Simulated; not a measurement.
Task: The mean radii <r> (bohr) of the occupied orbitals of an atom or ion are listed with their occupations. Calculated with a radial shooting solver on a logarithmic mesh with Libxc functionals: scalar-relativistic Kohn-Sham, r2SCAN, spin-polarised, spherical densities, finite nucleus; meta-GGA in the generalised Kohn-Sham scheme; Fermi nuclear charge, rms radius of each element as measured or else 0.836 A^(1/3) + 0.57 fm.

orbital  occ.      <r>
1s up       1  0.01161
1s down     1  0.01161
2s up       1  0.04869
2s down     1  0.04869
2p up       3  0.04691
2p down     3  0.04691
3s up       1   0.1260
3s down     1   0.1260
3p up       3   0.1328
3p down     3   0.1328
3d up       5   0.1217
3d down     5   0.1216
4s up       1   0.2701
4s down     1   0.2701
4p up       3   0.2955
4p down     3   0.2955
4d up       5   0.3054
4d down     5   0.3054
4f up       7   0.2945
4f down     7   0.2945
5s up       1   0.5472
5s down     1   0.5464
5p up       3   0.6210
5p down     3   0.6200
5d up       5   0.7111
5d down     5   0.7100
6s up       1    1.156
6s down     1    1.159
6p up       3    1.390
6p down     2    1.401
5f up       7   0.9312
5f down     4   0.9348

Name the element and its charge. Open shells, if any, are filled with parallel spins first.

Result: Z = 102, nobelium, charge +6: No6+ in [Hg] 5f11 6p5. The 1s radius gives Z: for a bare nucleus <r> = (2 gamma + 1)/(2Z) with gamma = sqrt(1 - (Z/c)^2), 0.01145 bohr for Z = 102, and screening makes it slightly larger (0.01161 here). The occupations add up to 96, and the charge is Z minus that.

Cost: the run behind this took 0.3 s of wall time on one thread (processor not recorded).
